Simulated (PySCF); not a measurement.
PySCF input for C₃H₁₁NSi₂, SMILES C=C([SiH3])C[SiH2]N, HF/def2-TZVP. Geometry optimised at PBE0-D3(BJ)/def2-SVP. This is a generated structure with no PubChem entry under its InChIKey; it may be hypothetical. Other conformers were not sampled.

```python
import numpy as np
from pyscf import gto, scf, dft, lo
from pyscf.data import radii

mol = gto.M(
    atom='''
    C    -1.37440664   -1.82702919    0.07595540
    C    -1.07681104   -0.53550296   -0.14154265
    Si   -2.18203058    0.80171418    0.58203288
    C     0.13255824   -0.11071257   -0.92692122
    Si    1.66121244   -0.04287426    0.18689309
    N     3.00601971    0.59917846   -0.70080772
    H    -2.23815079   -2.12954746    0.67527715
    H    -0.76389320   -2.63631413   -0.34462379
    H    -2.80498484    1.59806777   -0.52307286
    H    -1.39241095    1.75727556    1.42020134
    H    -3.25800494    0.18268882    1.41266002
    H     0.35959184   -0.81808616   -1.74230837
    H    -0.00573584    0.87930015   -1.39557423
    H     2.04356058   -1.42838507    0.59448232
    H     1.28524089    0.71512233    1.42803579
    H     2.99206964    1.56513545   -1.00994585
    H     3.94399004    0.33620310   -0.41939008
    ''',
    basis='def2-TZVP',
    charge=0,
    spin=0,
    max_memory=1600,
    verbose=4,
)
mf = scf.RHF(mol).density_fit(auxbasis='def2-universal-jkfit')
mf.conv_tol = 1e-10
mf.max_cycle = 100
mf.kernel()
mf.analyze()

# [left out here: the lines that compute and print the populations, bond orders and multipoles]
```

Log of the run:

```
PySCF version 2.14.0

[INPUT] verbose = 4
[INPUT] num. atoms = 17
[INPUT] num. electrons = 64
[INPUT] charge = 0
[INPUT] spin (= nelec alpha-beta = 2S) = 0
[INPUT] symmetry False subgroup None
[INPUT] Mole.unit = angstrom
[INPUT] Symbol           X                Y                Z      unit          X                Y                Z       unit  Magmom
[INPUT]  1 C     -1.374406640000  -1.827029190000   0.075955400000 AA   -2.597252133384  -3.452584790686   0.143534903682 Bohr   0.0
[INPUT]  2 C     -1.076811040000  -0.535502960000  -0.141542650000 AA   -2.034877953508  -1.011953933294  -0.267476843445 Bohr   0.0
[INPUT]  3 Si    -2.182030580000   0.801714180000   0.582032880000 AA   -4.123440191626   1.515020230380   1.099882738692 Bohr   0.0
[INPUT]  4 C      0.132558240000  -0.110712570000  -0.926921220000 AA    0.250498769154  -0.209216435847  -1.751627244848 Bohr   0.0
[INPUT]  5 Si     1.661212440000  -0.042874260000   0.186893090000 AA    3.139236546320  -0.081020609193   0.353176754674 Bohr   0.0
[INPUT]  6 N      3.006019710000   0.599178460000  -0.700807720000 AA    5.680553976944   1.132283189139  -1.324334656781 Bohr   0.0
[INPUT]  7 H     -2.238150790000  -2.129547460000   0.675277150000 AA   -4.229492018579  -4.024261468663   1.276088871677 Bohr   0.0
[INPUT]  8 H     -0.763893200000  -2.636314130000  -0.344623790000 AA   -1.443548936418  -4.981911684021  -0.651244579110 Bohr   0.0
[INPUT]  9 H     -2.804984840000   1.598067770000  -0.523072860000 AA   -5.300653131157   3.019910413794  -0.988464448593 Bohr   0.0
[INPUT] 10 H     -1.392410950000   1.757275560000   1.420201340000 AA   -2.631275348345   3.320769533792   2.683791574340 Bohr   0.0
[INPUT] 11 H     -3.258004940000   0.182688820000   1.412660020000 AA   -6.156737049080   0.345231835820   2.669540544923 Bohr   0.0
[INPUT] 12 H      0.359591840000  -0.818086160000  -1.742308370000 AA    0.679530094228  -1.545958788697  -3.292485643837 Bohr   0.0
[...]
pop of  0 C 4f+3          0.00045
pop of  1 C 1s            1.99999
pop of  1 C 2s            1.02933
pop of  1 C 3s            0.00229
pop of  1 C 4s            0.00180
pop of  1 C 5s            0.00024
pop of  1 C 2px           1.03129
pop of  1 C 2py           1.12914
pop of  1 C 2pz           0.99259
pop of  1 C 3px           0.00344
pop of  1 C 3py           0.00245
pop of  1 C 3pz           0.00557
pop of  1 C 4px           0.00113
pop of  1 C 4py           0.00161
pop of  1 C 4pz           0.00070
pop of  1 C 3dxy          0.00239
pop of  1 C 3dyz          0.00226
pop of  1 C 3dz^2         0.00179
pop of  1 C 3dxz          0.00175
pop of  1 C 3dx2-y2       0.00167
pop of  1 C 4dxy          0.00039
pop of  1 C 4dyz          0.00017
pop of  1 C 4dz^2         0.00028
pop of  1 C 4dxz          0.00029
pop of  1 C 4dx2-y2       0.00057
pop of  1 C 4f-3          0.00042
pop of  1 C 4f-2          0.00043
pop of  1 C 4f-1          0.00026
pop of  1 C 4f+0          0.00037
pop of  1 C 4f+1          0.00024
pop of  1 C 4f+2          0.00025
pop of  1 C 4f+3          0.00050
pop of  2 Si 1s           2.00000
pop of  2 Si 2s           1.99991
pop of  2 Si 3s           1.01758
pop of  2 Si 4s           0.00288
pop of  2 Si 5s           0.00005
pop of  2 Si 2px          1.99999
pop of  2 Si 2py          1.99999
pop of  2 Si 2pz          1.99999
pop of  2 Si 3px          0.74627
pop of  2 Si 3py          0.73417
pop of  2 Si 3pz          0.77071
pop of  2 Si 4px          0.00824
pop of  2 Si 4py          0.00859
pop of  2 Si 4pz          0.00889
pop of  2 Si 5px          0.00062
pop of  2 Si 5py          0.00064
pop of  2 Si 5pz          0.00040
pop of  2 Si 6px          0.00000
pop of  2 Si 6py          0.00000
pop of  2 Si 6pz          0.00000
pop of  2 Si 3dxy         0.01344
pop of  2 Si 3dyz         0.01381
pop of  2 Si 3dz^2        0.00282
pop of  2 Si 3dxz         0.01098
pop of  2 Si 3dx2-y2      0.00096
pop of  2 Si 4dxy         0.00201
pop of  2 Si 4dyz         0.00207
pop of  2 Si 4dz^2        0.00025
pop of  2 Si 4dxz         0.00243
pop of  2 Si 4dx2-y2      0.00106
pop of  2 Si 4f-3         0.00015
pop of  2 Si 4f-2         0.00169
pop of  2 Si 4f-1         0.00022
pop of  2 Si 4f+0         0.00021
pop of  2 Si 4f+1         0.00025
pop of  2 Si 4f+2         0.00022
pop of  2 Si 4f+3         0.00037
pop of  3 C 1s            1.99999
pop of  3 C 2s            1.05111
pop of  3 C 3s            0.00144
pop of  3 C 4s            0.00345
pop of  3 C 5s            0.00026
pop of  3 C 2px           1.13331
pop of  3 C 2py           1.09538
pop of  3 C 2pz           1.13386
pop of  3 C 3px           0.00149
pop of  3 C 3py           0.00236
pop of  3 C 3pz           0.00223
pop of  3 C 4px           0.00211
pop of  3 C 4py           0.00059
pop of  3 C 4pz           0.00104
pop of  3 C 3dxy          0.00070
pop of  3 C 3dyz          0.00153
pop of  3 C 3dz^2         0.00072
pop of  3 C 3dxz          0.00341
pop of  3 C 3dx2-y2       0.00197
pop of  3 C 4dxy          0.00036
pop of  3 C 4dyz          0.00065
pop of  3 C 4dz^2         0.00025
pop of  3 C 4dxz          0.00024
pop of  3 C 4dx2-y2       0.00042
pop of  3 C 4f-3          0.00018
pop of  3 C 4f-2          0.00029
pop of  3 C 4f-1          0.00020
pop of  3 C 4f+0          0.00004
pop of  3 C 4f+1          0.00010
pop of  3 C 4f+2          0.00147
pop of  3 C 4f+3          0.00011
pop of  4 Si 1s           2.00000
pop of  4 Si 2s           1.99990
pop of  4 Si 3s           0.95535
pop of  4 Si 4s           0.00287
pop of  4 Si 5s           0.00007
pop of  4 Si 2px          1.99999
pop of  4 Si 2py          1.99999
pop of  4 Si 2pz          1.99999
pop of  4 Si 3px          0.57750
pop of  4 Si 3py          0.74104
pop of  4 Si 3pz          0.70214
pop of  4 Si 4px          0.00691
pop of  4 Si 4py          0.00823
pop of  4 Si 4pz          0.00956
pop of  4 Si 5px          0.00134
pop of  4 Si 5py          0.00049
pop of  4 Si 5pz          0.00068
pop of  4 Si 6px          0.00002
pop of  4 Si 6py          0.00001
pop of  4 Si 6pz          0.00001
pop of  4 Si 3dxy         0.00886
pop of  4 Si 3dyz         0.00912
pop of  4 Si 3dz^2        0.01028
pop of  4 Si 3dxz         0.01437
pop of  4 Si 3dx2-y2      0.00909
pop of  4 Si 4dxy         0.00140
pop of  4 Si 4dyz         0.00190
pop of  4 Si 4dz^2        0.00143
pop of  4 Si 4dxz         0.00223
pop of  4 Si 4dx2-y2      0.00246
pop of  4 Si 4f-3         0.00048
pop of  4 Si 4f-2         0.00054
pop of  4 Si 4f-1         0.00041
pop of  4 Si 4f+0         0.00027
pop of  4 Si 4f+1         0.00091
pop of  4 Si 4f+2         0.00092
pop of  4 Si 4f+3         0.00030
pop of  5 N 1s            1.99999
pop of  5 N 2s            1.34436
pop of  5 N 3s            0.00210
pop of  5 N 4s            0.00268
pop of  5 N 5s            0.00012
pop of  5 N 2px           1.30998
pop of  5 N 2py           1.37687
pop of  5 N 2pz           1.69573
pop of  5 N 3px           0.00126
pop of  5 N 3py           0.00761
pop of  5 N 3pz           0.02492
pop of  5 N 4px           0.00198
pop of  5 N 4py           0.00121
pop of  5 N 4pz           0.00109
pop of  5 N 3dxy          0.00043
pop of  5 N 3dyz          0.00126
pop of  5 N 3dz^2         0.00170
pop of  5 N 3dxz          0.00263
pop of  5 N 3dx2-y2       0.00222
pop of  5 N 4dxy          0.00016
pop of  5 N 4dyz          0.00020
pop of  5 N 4dz^2         0.00016
pop of  5 N 4dxz          0.00014
pop of  5 N 4dx2-y2       0.00023
pop of  5 N 4f-3          0.00053
pop of  5 N 4f-2          0.00017
pop of  5 N 4f-1          0.00026
pop of  5 N 4f+0          0.00027
pop of  5 N 4f+1          0.00017
pop of  5 N 4f+2          0.00053
pop of  5 N 4f+3          0.00010
pop of  6 H 1s            0.88541
pop of  6 H 2s            0.00536
pop of  6 H 3s            0.00206
pop of  6 H 2px           0.00090
pop of  6 H 2py           0.00022
pop of  6 H 2pz           0.00052
pop of  7 H 1s            0.89182
pop of  7 H 2s            0.00534
pop of  7 H 3s            0.00201
pop of  7 H 2px           0.00047
pop of  7 H 2py           0.00081
pop of  7 H 2pz           0.00028
pop of  8 H 1s            1.13714
pop of  8 H 2s            0.00264
pop of  8 H 3s            0.00123
pop of  8 H 2px           0.00096
pop of  8 H 2py           0.00145
pop of  8 H 2pz           0.00292
pop of  9 H 1s            1.13387
pop of  9 H 2s            0.00261
pop of  9 H 3s            0.00118
pop of  9 H 2px           0.00156
pop of  9 H 2py           0.00212
pop of  9 H 2pz           0.00170
pop of  10 H 1s           1.12981
pop of  10 H 2s           0.00258
pop of  10 H 3s           0.00087
pop of  10 H 2px          0.00266
pop of  10 H 2py          0.00092
pop of  10 H 2pz          0.00161
pop of  11 H 1s           0.88403
pop of  11 H 2s           0.00422
pop of  11 H 3s           0.00185
pop of  11 H 2px          0.00009
pop of  11 H 2py          0.00044
pop of  11 H 2pz          0.00072
pop of  12 H 1s           0.90094
pop of  12 H 2s           0.00406
pop of  12 H 3s           0.00170
pop of  12 H 2px          0.00007
pop of  12 H 2py          0.00087
pop of  12 H 2pz          0.00042
pop of  13 H 1s           1.15066
pop of  13 H 2s           0.00251
pop of  13 H 3s           0.00099
pop of  13 H 2px          0.00045
pop of  13 H 2py          0.00451
pop of  13 H 2pz          0.00045
pop of  14 H 1s           1.16934
pop of  14 H 2s           0.00260
pop of  14 H 3s           0.00214
pop of  14 H 2px          0.00044
pop of  14 H 2py          0.00164
pop of  14 H 2pz          0.00384
pop of  15 H 1s           0.76240
pop of  15 H 2s           0.00545
pop of  15 H 3s           0.00319
pop of  15 H 2px          0.00010
pop of  15 H 2py          0.00119
pop of  15 H 2pz          0.00151
pop of  16 H 1s           0.75611
pop of  16 H 2s           0.00549
pop of  16 H 3s           0.00323
pop of  16 H 2px          0.00095
pop of  16 H 2py          0.00046
pop of  16 H 2pz          0.00138
 [note: PySCF takes these on meta-Lowdin orbitals]
 ** Mulliken atomic charges  **
charge of    0C =     -0.23566
charge of    1C =     -0.21559
charge of    2Si =      0.64810
charge of    3C =     -0.44126
charge of    4Si =      0.92893
charge of    5N =     -0.78106
charge of    6H =      0.10553
charge of    7H =      0.09926
charge of    8H =     -0.14632
charge of    9H =     -0.14304
charge of   10H =     -0.13846
charge of   11H =      0.10865
charge of   12H =      0.09195
charge of   13H =     -0.15958
charge of   14H =     -0.17998
charge of   15H =      0.22616
charge of   16H =      0.23238
Dipole moment(X, Y, Z, Debye):  1.26665,  0.45576, -0.40437
Mulliken charges [-0.2621 -0.1594  0.3354 -0.404   0.5647 -0.7521  0.1335  0.1234 -0.0604
 -0.0535 -0.0604  0.1271  0.1201 -0.0684 -0.079   0.2445  0.2508] spin [0. 0. 0. 0. 0. 0. 0. 0. 0. 0. 0. 0. 0. 0. 0. 0. 0.]
lowdin charges [-0.1915 -0.3312  0.3567 -0.3506  0.2612 -0.3024  0.1204  0.1189 -0.0548
 -0.0525 -0.0499  0.1437  0.1367 -0.0514 -0.0593  0.1517  0.1544] spin [0. 0. 0. 0. 0. 0. 0. 0. 0. 0. 0. 0. 0. 0. 0. 0. 0.]
meta_lowdin charges [-0.2357 -0.2156  0.6481 -0.4413  0.9289 -0.7811  0.1055  0.0993 -0.1463
 -0.143  -0.1385  0.1087  0.092  -0.1596 -0.18    0.2262  0.2324] spin [0. 0. 0. 0. 0. 0. 0. 0. 0. 0. 0. 0. 0. 0. 0. 0. 0.]
IAO charges [-0.2888 -0.2741  0.8087 -0.5471  1.1087 -0.9037  0.1338  0.127  -0.1819
 -0.1788 -0.1726  0.1367  0.1194 -0.1933 -0.2187  0.2592  0.2655] spin [0. 0. 0. 0. 0. 0. 0. 0. 0. 0. 0. 0. 0. 0. 0. 0. 0.]
bond order C1-C2: Mayer 1.883, Wiberg (Lowdin) 2.065
bond order C1-Si3: Mayer 0.049, Wiberg (Lowdin) 0.262
bond order C2-Si3: Mayer 0.984, Wiberg (Lowdin) 1.040
bond order C1-C4: Mayer -0.008, Wiberg (Lowdin) 0.220
bond order C2-C4: Mayer 0.902, Wiberg (Lowdin) 1.235
bond order Si3-C4: Mayer 0.006, Wiberg (Lowdin) 0.141
bond order C2-Si5: Mayer 0.028, Wiberg (Lowdin) 0.168
bond order C4-Si5: Mayer 0.941, Wiberg (Lowdin) 1.064
bond order Si5-N6: Mayer 1.055, Wiberg (Lowdin) 1.486
bond order C1-H7: Mayer 0.973, Wiberg (Lowdin) 0.891
bond order C2-H7: Mayer -0.013, Wiberg (Lowdin) 0.111
bond order C1-H8: Mayer 0.968, Wiberg (Lowdin) 0.889
bond order C2-H8: Mayer -0.009, Wiberg (Lowdin) 0.110
bond order Si3-H9: Mayer 0.966, Wiberg (Lowdin) 0.951
bond order Si3-H10: Mayer 0.967, Wiberg (Lowdin) 0.950
bond order Si3-H11: Mayer 0.969, Wiberg (Lowdin) 0.947
bond order C4-H12: Mayer 0.963, Wiberg (Lowdin) 0.837
bond order C4-H13: Mayer 0.971, Wiberg (Lowdin) 0.842
bond order Si5-H14: Mayer 0.975, Wiberg (Lowdin) 0.924
bond order Si5-H15: Mayer 0.973, Wiberg (Lowdin) 0.927
bond order N6-H16: Mayer 0.921, Wiberg (Lowdin) 0.965
bond order N6-H17: Mayer 0.921, Wiberg (Lowdin) 0.962
dipole / D [ 1.2667  0.4558 -0.4044] traceless quadrupole (Buckingham) / D A [[ 3.8189  5.3712 -0.5928]
 [ 5.3712  2.1061 -2.2778]
 [-0.5928 -2.2778 -5.9251]]
ESP charges [-0.6077  0.1205  0.2361 -0.4054  0.8322 -1.1427  0.223   0.2255 -0.0848
 -0.0659 -0.0688  0.1357  0.143  -0.1575 -0.2032  0.4099  0.4101]
```

The run converged.
